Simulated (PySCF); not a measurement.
PySCF input:

```python
from pyscf import gto, scf, dft

mol = gto.M(
    atom='''
    Sb    0.02751536    0.00807482    0.64696714
    Cl    0.98575062   -1.59704276   -0.99434820
    Cl   -1.06829669    1.57281829   -0.94655323
    ''',
    basis='def2-tzvpd',
    ecp='def2-tzvp',
    charge=-1,
    spin=0,
    verbose=4,
)

mf = dft.RKS(mol, xc='bp86').density_fit(auxbasis='def2-universal-jkfit')
mf.grids.level = 3
mf.conv_tol = 1e-9
mf.max_cycle = 100
mf.max_memory = 1500
mf.kernel()
if not mf.converged:
    mf = mf.newton()
    mf.kernel(mf.make_rdm1())
mf.analyze()
```

### Question
Which total energy does the run end on?

### Answer
-1161.03792 Eh (BP86/def2-TZVPD).
